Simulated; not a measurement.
The program was given this input:
Input:
```yaml
crystal:
  periodic: [false, false, false]
  atoms:
    - {symbol: P, position_ang: [0.00000000, 0.00000000, 0.00000000]}
basis:
  gaussian:
    orbitals: cc-pVTZ
magnetization: {spin_polarized: true, initial_magnetization: 3}
correlation: {method: ccsd_t}
```

What does this run give for the number of basis functions, MP2 correlation energy, T1 diagnostic, SCF-reference <S^2>, coupled-cluster correlation energy (without the perturbative part), total energy?


| Item | Value |
|---|---|
| number of basis functions | 34 |
| MP2 correlation energy | -0.0833 Eh |
| T1 diagnostic | 0.005 |
| SCF-reference <S^2> | 3.750 |
| coupled-cluster correlation energy (without the perturbative part) | -0.1009 Eh |
| total energy | -9274.2124 eV |
